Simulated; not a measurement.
Isolated molecules relaxed with PBE0-D4/def2-TZVP; ΔE leaves out vibrations. CCSD(T)/CBS is the MP2 limit (def2-TZVPP, def2-QZVPP) plus CCSD(T) − MP2 in def2-TZVPP, frozen cores. Elements past krypton have def2 core potentials. For In, Se outer-core shells are correlated without core-valence functions, which leaves a few kJ/mol of doubt a bond. Scalar relativity is left out up to krypton. One conformer a species, not always the lowest.

`C[Se][InH][F]` + `CO[SiH2]S[SiH2]O` → `CO[SiH2]S[SiH2]OC` + `[F][InH][SeH]`  (substitution at a C–Se bond)

`C[Se][InH][F]`:

Z-matrix (Å, degrees):
```
C
Se 1 1.967
H 1 1.088 2 107.7
H 1 1.087 2 107.7 3 119.0
H 1 1.088 2 110.3 3 -120.5
In 2 2.466 1 97.6 3 120.4
F 6 1.967 2 106.5 1 0.0
H 6 1.697 2 138.0 1 -180.0
```

`CO[SiH2]S[SiH2]O`:

Cartesian coordinates in Å:
```
C -0.589 0.122 -2.032
O -1.064 -0.221 -0.741
Si -0.373 -1.432 0.143
S 1.614 -0.931 0.710
Si 1.063 0.822 1.827
O 0.208 1.881 0.917
H -0.578 -0.752 -2.692
H -1.264 0.869 -2.452
H 0.421 0.540 -1.980
H -0.282 -2.679 -0.656
H -1.255 -1.568 1.323
H 2.319 1.483 2.237
H 0.279 0.376 3.008
H -0.499 1.489 0.389
```

`CO[SiH2]S[SiH2]OC`:

Z-matrix (Å, degrees):
```
C
O 1 1.410
H 1 1.091 2 108.2
H 1 1.095 2 111.2 3 119.0
H 1 1.096 2 111.7 3 -119.5
Si 2 1.641 1 123.0 3 167.6
S 6 2.118 2 108.4 1 -167.2
H 6 1.486 2 112.2 1 74.5
H 6 1.489 2 108.3 1 -45.6
Si 7 2.146 6 101.2 2 33.3
O 10 1.633 7 115.0 6 62.5
H 10 1.482 7 109.9 6 -62.0
H 10 1.478 7 103.1 6 178.1
C 11 1.408 10 125.9 7 -82.5
H 14 1.091 11 108.2 10 -155.8
H 14 1.095 11 110.8 10 85.3
H 14 1.095 11 111.7 10 -36.0
```

`[F][InH][SeH]`:

Cartesian coordinates in Å:
```
F 0.902 1.074 1.286
In 0.680 -0.002 -0.329
Se -1.671 -0.782 -0.451
H 2.047 -0.209 -1.314
H -1.957 -0.081 0.808
```

| species | CCSD(T)/CBS(def2) energy (Eh) |
| --- | --- |
| `C[Se][InH][F]` | -2730.82981 |
| `CO[SiH2]S[SiH2]O` | -1169.28742 |
| `CO[SiH2]S[SiH2]OC` | -1208.52108 |
| `[F][InH][SeH]` | -2691.57127 |

(1) Work out ΔE.

Largest T1 diagnostic among the species: 0.014.

Results:

(1) ΔE = (-1208.52108) + (-2691.57127) − (-2730.82981) − (-1169.28742) = 0.02488 Eh = +15.6 kcal/mol.

In def2-TZVPP, CCSD(T) changes the Hartree–Fock value by +5.4 kcal/mol (the triples alone add +0.9 kcal/mol) and MP2 changes it by +7.3 kcal/mol. From PBE to PBE0 (25 % exact exchange), in def2-TZVPP and without D4, ΔE moves by −0.7 kcal/mol.

Wall-clock times of runs on species here (5 to 17 atoms): PBE0-D4/def2-TZVPP single point (4 runs), 2 to 4.9 s each on 2 to 4 threads, plus one NVIDIA H100 GPU for 2 of the runs; CCSD(T)/def2-QZVPP single point, 13 s on one NVIDIA H100 GPU, with 2 threads; CCSD(T)/def2-TZVPP single point (4 runs), 6.5 s to 3.1 min each on 2 to 4 threads, plus one NVIDIA H100 GPU for 3 of the runs; PBE0-D4/def2-TZVP vibrational analysis (2 runs), 1.9 to 2.2 min each on 2 to 4 threads. They ran on AMD EPYC 7R13 or Arm Neoverse V1 (where recorded). Some hosts and some GPUs were shared, so the times are rough. The program was a development build.
